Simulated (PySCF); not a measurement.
C4H11PSi.
InChI=1S/C4H11PSi/c1-3-2-5-4(3)6/h3-5H,2H2,1,6H3/t3-,4+/m1/s1

Computed, not measured: TDDFT CAM-B3LYP/def2-SVPD, vertical, gas phase, core orbitals frozen in the response in PySCF. One conformer (not necessarily the lowest) at the GFN2-xTB geometry, without solvent, vibrations or thermal averaging.

**Question.** List the vertical singlet excitations with oscillator strengths and describe the spectrum.

**Answer.** 

| state | E (eV) | E (kJ/mol) | λ (nm) | f | main configurations (H = HOMO, L = LUMO) |
| --- | --- | --- | --- | --- | --- |
| S1 | 5.84 | 564 | 212.3 | 0.057 | H→L (67%), H→L+1 (21%) |
| S2 | 6.28 | 605 | 197.6 | 0.024 | H→L+1 (61%), H→L (15%) |
| S3 | 6.81 | 657 | 182.0 | 0.107 | H→L+5 (40%), H→L+3 (35%), H→L+2 (12%) |
| S4 | 7.27 | 702 | 170.5 | 0.0097 | H→L+4 (25%), H-1→L (24%), H→L+3 (15%) |
| S5 | 7.28 | 702 | 170.4 | 0.030 | H→L+4 (43%), H-1→L (38%) |
| S6 | 7.40 | 714 | 167.5 | 0.015 | H-1→L (22%), H→L+2 (19%), H→L+3 (17%) |
| S7 | 7.55 | 728 | 164.2 | 0.044 | H-1→L+1 (64%) |
| S8 | 7.60 | 733 | 163.2 | 0.030 | H→L+5 (34%), H→L+2 (23%), H-1→L+1 (15%) |

Triplets (Tamm–Dancoff): T1 4.76 eV, H→L (55%), H→L+1 (20%); T2 5.39 eV, H→L+1 (38%), H→L+5 (14%), H→L+6 (13%); T3 6.44 eV, H→L+3 (41%), H→L+5 (30%).

The lowest singlet comes at 212 nm (564 kJ/mol) in the ultraviolet; it is of moderate strength; its leading configuration is HOMO→LUMO (67%). The strongest level in the table is S3 at 6.81 eV (182 nm, f = 0.107). S4/S5 lie within about 0.01 eV of each other. Löwdin shares by element: HOMO phosphorus 56%, carbon 29% or more; LUMO silicon 25%, phosphorus 23%, carbon 9% or more, hydrogen 6% or more (atoms not listed hold the other 37%). Orbital energies (eV): HOMO-3 -10.69, HOMO-2 -10.24, HOMO-1 -9.40, HOMO -8.04, LUMO 1.07, LUMO+1 1.25, LUMO+2 1.54. The listed states span 1.76 eV, and the widest gap between neighbours is 0.54 eV (S2 to S3). Of the 8 states listed, 7 reach f = 0.01 and none stays under 0.0005. The window holds the lowest 8 singlets.

Time: 43 s of wall time; peak memory 0.97 GiB. Hardware: an Arm Neoverse V1 with one thread, no GPU (shared host).
